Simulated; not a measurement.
Neutral meitnerium, configuration [Rn] 5f14 6d7 6f2 (a chosen configuration; the ground configuration is not known). All-electron calculation, scalar-relativistic Kohn-Sham, PBE, spin-polarised, spherical densities, finite nucleus; open shells are filled with parallel spins first (spin-orbit coupling, left out, can overturn this in heavy ions); Fermi nuclear charge, rms radius 6.02 fm (estimated from 0.836 A^(1/3) + 0.57 fm). Program: a radial shooting solver on a logarithmic mesh with Libxc functionals.

Radial electron density D(r) = 4 pi r^2 rho(r):

r (bohr),D(r) (e/bohr),spin D(r)
0.0005508,30.23,-0.000101
0.0007831,44.63,-0.000146
0.001122,64.62,-0.000206
0.001596,89.54,-0.000276
0.002269,118.3,-0.000348
0.003253,146.9,-0.000408
0.004625,166.1,-0.000448
0.006577,167.9,-0.000513
0.009352,153.3,-0.000727
0.0134,143.1,-0.00101
0.01906,168.6,0.000547
0.0271,216.5,0.0115
0.03884,216.9,0.0468
0.05523,179.7,0.0997
0.07853,209.6,0.0954
0.1117,208.5,-0.00235
0.1601,150.8,0.0680
0.2276,173.3,0.173
0.3236,100.6,-0.00353
0.4638,68.81,0.384
0.6595,57.58,0.0552
0.9378,29.21,0.394
1.333,14.98,1.99
1.911,5.685,1.75
2.718,1.460,0.585
3.864,0.2282,0.115
5.539,0.1252,0.120
7.876,0.2227,0.223
11.2,0.1969,0.197
15.92,0.04699,0.0470
22.82,0.003194,0.00319

D(r) has 6 maxima, at r = 0.00569, 0.0326, 0.0944, 0.222, 0.515, 9.10 bohr, and minima at 0.0129, 0.0579, 0.161, 0.428, 4.87 bohr, inside which lie 1.78, 10.59, 30.31, 62.84, 107.10 electrons.

Time and hardware: the calculation behind this needed 0.87 s of wall time on one thread (processor not recorded).
